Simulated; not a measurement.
A set of 12 reactions (silylene loss), with CCSD(T)/CBS values in kJ/mol:

```csv
reaction,ΔE
`C#C[Si](F)(F)F` → `C#CF` + `F[Si]F`,485.8
`[OH][Ge][O][SiH3]` → `[OH][Ge][OH]` + `[SiH2]`,342.9
`[SiH3][SiH2]I` → `[SiH3]I` + `[SiH2]`,242.7
`B/C=C/O[SiH3]` → `B/C=C/O` + `[SiH2]`,308.0
`N=C(N)[Se][SiH3]` → `N=C(N)[SeH]` + `[SiH2]`,299.7
`FC(F)(F)O[SiH3]` → `OC(F)(F)F` + `[SiH2]`,320.0
`[SiH3][O][Al]([SH])[Cl]` → `[OH][Al]([SH])[Cl]` + `[SiH2]`,343.2
`FB[SiH3]` → `BF` + `[SiH2]`,208.3
`O=C1C[SiH]1[SiH3]` → `O=C1C[SiH2]1` + `[SiH2]`,249.7
`[MgH][O][SiH3]` → `[OH][MgH]` + `[SiH2]`,358.0
`[SiH3][GeH2][GaH2]` → `[GaH2][GeH3]` + `[SiH2]`,263.4
`[SiH3]O[CH2][ZnH]` → `O[CH2][ZnH]` + `[SiH2]`,332.0
```

Program: an electronic-structure code. Geometries: PBE0-D4/def2-TZVP. ΔE: electronic, gas phase. CCSD(T)/CBS is the MP2 limit (def2-TZVPP, def2-QZVPP) plus CCSD(T) − MP2 in def2-TZVPP, frozen cores. This one scheme is used for every species. Double bonds are as drawn, so ΔE can hold a change between cis and trans. Functionals use def2-TZVPP. B3LYP here is the variant with VWN-RPA as its local correlation; programs differ in this. Elements past krypton have def2 core potentials. For Ga, Ge, I, Mg, Se outer-core shells are correlated without core-valence functions, which leaves a few kJ/mol of doubt a bond. Scalar relativity is left out up to krypton. One conformer a species, not always the lowest.

(1) Give the mean, mean absolute and largest difference (level minus CCSD(T)/CBS, kJ/mol) for: PBE-D4, r2SCAN-D4, PBE0-D4, B3LYP-D4, ωB97X-V, ωB97M-V, B2PLYP, B3LYP, MP2/def2-TZVPP, SCS-MP2/def2-TZVPP, CCSD(T)/def2-TZVPP, MP2/def2-QZVPP, SCS-MP2/def2-QZVPP, HF/CBS(def2). (Best estimate.)

The largest T1 diagnostic in the set is 0.017, for `O=C1C[SiH]1[SiH3]` (customary mark 0.02).

CCSD(T)/CBS is a level of theory with its own doubt, and the functionals carry their triple-zeta basis error, so these figures describe this set and don't rank the functionals.

Answers

(1) The calculation gave: 
| level | mean | mean absolute | largest |
| --- | --- | --- | --- |
| PBE-D4 | -4.9 | 14.5 | -50.0 |
| r2SCAN-D4 | 17.9 | 17.9 | 25.8 |
| PBE0-D4 | 6.2 | 9.9 | -22.3 |
| B3LYP-D4 | -6.3 | 6.3 | -29.5 |
| ωB97X-V | 6.5 | 9.5 | -17.9 |
| ωB97M-V | -9.1 | 9.1 | -29.4 |
| B2PLYP | -5.3 | 5.3 | -17.9 |
| B3LYP | -18.1 | 18.1 | -42.2 |
| MP2/def2-TZVPP | 12.8 | 12.8 | 17.3 |
| SCS-MP2/def2-TZVPP | 2.3 | 5.8 | 8.3 |
| CCSD(T)/def2-TZVPP | -6.9 | 6.9 | -10.6 |
| MP2/def2-QZVPP | 17.2 | 17.2 | 21.1 |
| SCS-MP2/def2-QZVPP | 6.9 | 7.4 | 12.1 |
| HF/CBS(def2) | -10.0 | 13.2 | -30.2 |

Wall-clock times of runs on species here (3 to 12 atoms): PBE-D4/def2-TZVPP single point (26 runs), 0.3 to 11 s each on 2 to 4 threads; B3LYP-D4/def2-TZVPP single point (26 runs), 0.3 to 19 s each on 2 to 4 threads; B97M-V/def2-TZVPP single point (23 runs), 0.65 to 14 s each on 2 to 4 threads; CCSD(T)/def2-QZVPP single point (6 runs), 2.1 to 16 s each on 2 to 4 threads, plus one NVIDIA H100 GPU for 2 of the runs; PBE0-D4/def2-TZVP relaxation (26 runs), 1.3 s to 3.5 min each on 2 to 4 threads, plus one NVIDIA H100 GPU for one of the runs; PBE0-D4/def2-TZVP vibrational analysis (23 runs), 0.9 s to 2.8 min each on 2 to 4 threads, plus one NVIDIA H100 GPU for one of the runs. They ran on various AMD EPYC, Arm Neoverse and Intel Xeon processors (where recorded). Some hosts and some GPUs were shared, and the program was a development build.
